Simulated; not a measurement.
Two isomers of C2H5BBrCl: A = `CBC(Cl)Br`, B = `CB(Cl)CBr`.

Computed with an electronic-structure code on PBE0-D4/def2-TZVP structures; ΔE is electronic, products minus reactants. CCSD(T)/CBS adds triple-zeta CCSD(T) − MP2 to the extrapolated MP2 energy (def2 sets, frozen cores). DFT in def2-TZVPP. B3LYP here is the variant with VWN-RPA as its local correlation; programs differ in this. For Br outer-core shells are correlated without core-valence functions, which leaves a few kJ/mol of doubt a bond. Scalar relativity is left out up to krypton. One conformer a species, not always the lowest. Close contacts that the SMILES don't draw, and that count in the energies: Br···B 2.46 Å in `CBC(Cl)Br`.

A:

```xyz
10

C    -0.134   -1.354   -0.215
B     0.626   -0.011   -0.035
C    -0.072    1.303    0.445
Cl   -1.624    1.234    1.243
Br   -0.218    1.794   -1.482
H     0.238   -1.939   -1.058
H    -1.218   -1.254   -0.286
H     0.076   -1.952    0.684
H     1.811    0.079   -0.183
H     0.515    2.101    0.886
```

B:

```xyz
10

C     0.6856   -0.2371   -1.1905
B     0.3447   -0.2821    0.3257
Cl    1.2330   -1.3755    1.3846
C    -0.7411    0.6336    0.9876
Br   -2.3279   -0.4659    0.6360
H     1.5769    0.3939   -1.3097
H     0.9461   -1.2158   -1.5966
H    -0.1094    0.2075   -1.7922
H    -0.6866    0.7573    2.0656
H    -0.9213    1.5841    0.4896
```

Problem. Which is lower in electronic energy at CCSD(T)/CBS, and by how much? (An estimate is asked.)

Solution. The program gave: B, by 163.2 kJ/mol.

Problem. Give E(B) − E(A) in kJ/mol with HF/def2-TZVPP, PBE0-D4, MP2/def2-TZVPP, CCSD/def2-TZVPP, CCSD(T)/def2-TZVPP, ωB97M-V, B3LYP-D4. (Estimate.)

Solution. The program gave: HF/def2-TZVPP -181.2, PBE0-D4 -161.8, MP2/def2-TZVPP -165.9, CCSD/def2-TZVPP -168.8, CCSD(T)/def2-TZVPP -165.2, ωB97M-V -164.4, B3LYP-D4 -161.4. None reverses the order clearly.

Largest T1 diagnostic: 0.010.

From PBE to PBE0 (25 % exact exchange), in def2-TZVPP and without D4, E(B) − E(A) moves by −8.0 kJ/mol. In def2-TZVPP, CCSD(T) changes the Hartree–Fock value by +16.1 kJ/mol (the triples alone add +3.6 kJ/mol) and MP2 changes it by +15.3 kJ/mol.

Wall-clock times of runs on species here (10 atoms): PBE0-D4/def2-TZVPP single point (2 runs), 4.3 s each; B3LYP-D4/def2-TZVPP single point (2 runs), 6.5 to 7 s each; B97M-V/def2-TZVPP single point, 12 s; PBE0-D4/def2-TZVP relaxation (2 runs), 50 to 60 s each; PBE0-D4/def2-TZVP vibrational analysis, 3.4 min; CCSD(T)/def2-TZVPP single point (2 runs), 4.5 to 4.7 min each. They ran on 4 threads of Arm Neoverse V1. The hosts were shared, and the program was a development build.
